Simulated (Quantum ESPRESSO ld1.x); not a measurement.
Results of a calculation; reference values are marked as such.
Species: Pa XXIV. Configuration: [Xe] 4f14. Code: ld1.x of Quantum ESPRESSO 7.5. Model: scalar-relativistic Kohn-Sham, LDA (Slater exchange, VWN5 correlation), spin-polarised, spherical densities, point nucleus.

Normalised radial functions P(r) = r R(r), r in bohr:

r,5p,6s
0.0007297,0.0034,0.0790
0.0009578,0.0052,0.0943
0.001267,0.0082,0.1122
0.001663,0.0126,0.1312
0.002201,0.0197,0.1515
0.002912,0.0306,0.1710
0.003822,0.0467,0.1862
0.005058,0.0714,0.1937
0.006639,0.1062,0.1870
0.008784,0.1565,0.1581
0.01162,0.2231,0.0994
0.01525,0.3011,0.0104
0.02018,0.3830,-0.1072
0.02649,0.4374,-0.2215
0.03505,0.4212,-0.2892
0.04638,0.2770,-0.2419
0.06088,-0.0084,-0.0513
0.08055,-0.3783,0.2326
0.1057,-0.6062,0.4059
0.1399,-0.4389,0.2523
0.1851,0.1776,-0.2199
0.243,0.7824,-0.5576
0.3215,0.7293,-0.2712
0.422,-0.1449,0.4665
0.5583,-1.1760,0.7642
0.7387,-1.4299,-0.0099
0.9696,-0.9000,-1.0182
1.283,-0.2918,-1.1123
1.684,-0.0464,-0.5046
2.228,-0.0027,-0.0923
2.948,0.0000,-0.0058

5p: eigenvalue -677.02 eV, 3 radial nodes at r = 0.0605, 0.173, 0.407 bohr, <r> = 0.707 bohr, 90 % of the charge inside 0.992 bohr. 6s (empty): eigenvalue -434.18 eV, 5 radial nodes at r = 0.0157, 0.0642, 0.164, 0.357, 0.737 bohr, <r> = 1.11 bohr, 90 % of the charge inside 1.53 bohr.

Run time: the run behind this took 0.88 s on one thread (processor not recorded).
